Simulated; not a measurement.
`[F][ZnH]` + `C[SiH2]O` → `C[SiH2][O][ZnH]` + H–F at 500 K and 1 bar (ligand exchange at a Zn–F bond).

Isolated molecules relaxed with PBE0-D4/def2-TZVP; ΔE leaves out vibrations. CCSD(T)/CBS is the MP2 limit (def2-TZVPP, def2-QZVPP) plus CCSD(T) − MP2 in def2-TZVPP, frozen cores. This one scheme is used for every species. Scalar relativity is left out up to krypton. One conformer a species, not always the lowest.

```
          species  CCSD(T)/CBS energy (Eh)  H − E (kJ/mol)  S (J/(mol·K))
       `[F][ZnH]`              -1878.79355            41.6          257.8
       `C[SiH2]O`               -405.96945           214.0          347.9
`C[SiH2][O][ZnH]`              -2184.36423           215.3          425.3
              H–F               -100.39570            39.4          188.7
```

H − E and S are ideal-gas, rigid-rotor, harmonic terms from PBE0-D4/def2-TZVP, for one conformer and one mirror image of each species. 1 Eh = 2625.50 kJ/mol, R = 8.31446 J/(mol·K).

**Question.** By hand: ΔE, ΔH, ΔS and ΔG.

**Answer.** ΔE = (-2184.36423) + (-100.39570) − (-1878.79355) − (-405.96945) = 0.00307 Eh = 8.1 kJ/mol. Δ(H − E) = 215.3 + 39.4 − 41.6 − 214.0 = -0.9, so ΔH = 7.2 kJ/mol. ΔS = 425.3 + 188.7 − 257.8 − 347.9 = 8.3 J/(mol·K). ΔG = 7.2 − 500 × (8.3)/1000 = 3.0 kJ/mol.

**Question.** By hand: the equilibrium constant, and the temperature at which ΔG would vanish if ΔH and ΔS stayed fixed.

**Answer.** log₁₀ K = −ΔG/(RT ln 10) = -0.3. ΔG = 0 at ΔH/ΔS = 867 K, though so small a ΔH makes that figure unsure.

TΔS isn't small against ΔH here. The sign of ΔG lies within the doubt. A doubt of 5 kJ/mol in ΔE shifts log₁₀ K by 0.5 here. Other conformers and mirror images would add mixing entropy, several J/(mol·K) or more a flexible species. Modes under 60 cm⁻¹, often nearly free rotors, make the harmonic entropy too high. These are equilibria of isolated gas molecules and say nothing of rates. Largest T1 diagnostic: 0.018 (customary marks: 0.02 for closed shells, 0.045 for open ones).

Wall times of runs on species here (2 to 10 atoms): PBE0-D4/def2-TZVPP single point (4 runs), 0.15 to 4.6 s each on 2 threads; CCSD(T)/def2-QZVPP single point (2 runs), 0.75 to 12 s each on 2 threads, plus one NVIDIA H100 GPU for one of the runs; CCSD(T)/def2-TZVPP single point (2 runs), 0.25 to 56 s each on 2 threads; PBE0-D4/def2-TZVP vibrational analysis (4 runs), 1.2 s to 2.3 min each on 2 threads, plus one NVIDIA H100 GPU for one of the runs. The processor was AMD EPYC 7R13 (where recorded). Some hosts and some GPUs were shared with other jobs. The program was a development build.
